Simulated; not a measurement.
Results of a calculation; reference values are marked as such.
All-electron atom: Rn+ in [Hg] 6p5 (the NIST ground configuration).

Code: a radial shooting solver on a logarithmic mesh with Libxc functionals. Model: scalar-relativistic Kohn-Sham, AM05, spin-polarised, spherical densities, finite nucleus; open shells are filled with parallel spins first (spin-orbit coupling, left out, can overturn this in heavy ions); Fermi nuclear charge, rms radius 5.6915 fm.

Energy parts (eV):
part                       energy
total                  -640427.83
kinetic                 733663.12
electron-nucleus      -1605766.12
Hartree                 242765.37
exchange-correlation    -11090.21

Orbitals (lengths in bohr, moments of r in powers of bohr; <r^-3> diverges for s and p1/2; r(90%) holds 90 % of the orbital's charge):
orbital  occ.  eigenvalue (eV)      <r>  r(90%)  <r^-3>
1s up       1        -98490.78  0.01505  0.0277       -
1s down     1        -98490.76  0.01505  0.0277       -
2s up       1        -17946.23  0.06329  0.0986       -
2s down     1        -17946.22  0.06329  0.0986       -
2p up       3        -15230.57  0.05801  0.0948   35810
2p down     3        -15230.55  0.05801  0.0948   35810
3s up       1        -4408.293   0.1633   0.240       -
3s down     1        -4408.279   0.1633   0.240       -
3p up       3        -3640.060   0.1660   0.248    8459
3p down     3        -3640.043   0.1660   0.248    8459
3d up       5        -2901.459   0.1506   0.233   994.7
3d down     5        -2901.444   0.1506   0.233   994.7
4s up       1        -1057.251   0.3569   0.511       -
4s down     1        -1057.228   0.3569   0.511       -
4p up       3        -805.5521   0.3819   0.552    2141
4p down     3        -805.5273   0.3819   0.552    2141
4d up       5        -528.4892   0.3989   0.592   225.5
4d down     5        -528.4615   0.3989   0.592   225.6
4f up       7        -226.2869   0.4072   0.639   48.01
4f down     7        -226.2567   0.4071   0.639   48.02
5s up       1        -210.8656   0.7686    1.09       -
5s down     1        -210.8054   0.7686    1.09       -
5p up       3        -137.1508   0.8705    1.25   448.4
5p down     3        -137.0903   0.8703    1.25   448.5
5d up       5         -55.6756    1.076    1.59   34.65
5d down     5         -55.5493    1.074    1.59   34.76
6s up       1         -31.0846    1.837    2.64       -
6s down     1         -30.5085    1.832    2.63       -
6p up       3         -16.2493    2.336    3.41   53.83
6p down     2         -15.6070    2.347    3.44   53.73
7s up       0          -5.6310    4.825    6.99       -

The highest occupied level is 6p down at -15.607 eV. Spin moment in Bohr magnetons: 1. For comparison, the ionisation energy in NIST's Atomic Spectra Database is 19.0 eV (theoretical). In exact Kohn-Sham theory the highest level is minus the ionisation energy, but local and semilocal functionals leave it too shallow, through self-interaction and a potential that decays too fast; potentials with the right tail come closer. The density falls to 0.001 e/bohr^3 at r = 4.26 bohr. Summed over all electrons, <r^2> = 64.62 bohr^2, which gives a Langevin (diamagnetic) susceptibility term of -51.2 x 10^-6 cm^3/mol.

Run time: the calculation behind this took 0.44 s (wall time) on one thread (processor not recorded).
